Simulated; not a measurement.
Consider the substitution at a C–B bond: `C[Se]BCF` + `[OH][AlH][OH]` → `[OH][AlH][O]CF` + `B[Se]C`.

Computed with an electronic-structure code on PBE0-D4/def2-TZVP structures; ΔE is electronic, products minus reactants. CBS: MP2 limit from def2 TZ/QZ plus the TZ coupled-cluster correction, frozen cores. This one scheme is used for every species. Functionals use def2-TZVPP. B3LYP here is the variant with VWN-RPA as its local correlation; programs differ in this. For Se outer-core shells are correlated without core-valence functions, which leaves a few kJ/mol of doubt a bond. Scalar relativity is left out up to krypton. Each species was taken in one conformer, which may not be the lowest.

Question: Is it downhill or uphill in electronic energy at CCSD(T)/CBS, and by how much? (Best estimate.)

Answer: The calculation gave: Uphill: ΔE = +0.35 eV.

Question: What do these levels give: PBE-D4, PBE0-D4, B3LYP-D4, ωB97X-V, B2PLYP, B3LYP, HF/def2-TZVPP, MP2/def2-TZVPP, CCSD(T)/def2-TZVPP, MP2/def2-QZVPP, SCS-MP2/def2-QZVPP, HF/CBS(def2)? (Estimate.)

Answer: Computed: PBE-D4 0.32, PBE0-D4 0.32, B3LYP-D4 0.28, ωB97X-V 0.27, B2PLYP 0.29, B3LYP 0.28, HF/def2-TZVPP 0.17, MP2/def2-TZVPP 0.34, CCSD(T)/def2-TZVPP 0.29, MP2/def2-QZVPP 0.38, SCS-MP2/def2-QZVPP 0.33, HF/CBS(def2) 0.18 eV.

Largest T1 diagnostic among the species: 0.013.

In def2-TZVPP, CCSD(T) changes the Hartree–Fock value by +0.12 eV (the triples alone add −0.00 eV) and MP2 changes it by +0.17 eV.

Wall-clock times of runs on species here (6 to 11 atoms): PBE-D4/def2-TZVPP single point (4 runs), 0.45 to 3 s each; wB97X-V/def2-TZVPP single point (4 runs), 1.1 to 9.5 s each; MP2/def2-QZVPP single point (2 runs), 20 to 27 s each; PBE0-D4/def2-TZVP vibrational analysis (3 runs), 11 s to 3.3 min each. They ran on 2 to 4 threads of various Arm Neoverse and Intel Xeon processors (where recorded). Some hosts were shared, and the program was a development build.
